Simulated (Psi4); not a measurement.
BO, charge +1, singlet, geometry from GFN2-xTB (a state made from the parent by changing its charge). Base run: Psi4 with TPSS/6-311G**.

Geometry (Å):
```xyz
2

B      0.0000     0.0000    -0.7046
O      0.0000     0.0000     0.4404
```
Charge +1, spin multiplicity 1.
All else is at Psi4's defaults (density fitting).
Base energy -99.58398 Eh.

Variants of this job, named by their change:

```csv
change,ΔE vs base (kcal/mol),<S^2>,SCF cycles,outcome
base,0.000,0.000,9,converged
charge = 2; multiplicity = 2,553.5,0.752,9,converged
charge = 1; multiplicity = 5,(withheld),(withheld),7,converged
charge = 2; multiplicity = 4,632.7,3.752,7,converged
charge = 3; multiplicity = 1,-,-,-,not converged
charge = 1; multiplicity = 3,(withheld),(withheld),8,converged
charge = 0; multiplicity = 2,-298.0,0.758,9,converged
reference = unrestricted,0.000,0.000,9,converged
```

Question: Fill in the missing entries.

Answer: 
- charge = 1; multiplicity = 5, ΔE vs base (kcal/mol): 250.6
- charge = 1; multiplicity = 5, <S^2>: 6.003
- charge = 1; multiplicity = 3, ΔE vs base (kcal/mol): 31.64
- charge = 1; multiplicity = 3, <S^2>: 2.002

Open shells are given as the SCF converged; they aren't shown to be the lowest states, and a large step between rows can be another state.

All states are at the same geometry, so the differences are vertical. Another spin state of an ion may lie lower. Anions depend strongly on diffuse functions, and one that lies above the neutral species isn't bound at this level. A row whose <S^2> is well above S(S+1) is a mixture of spin states.
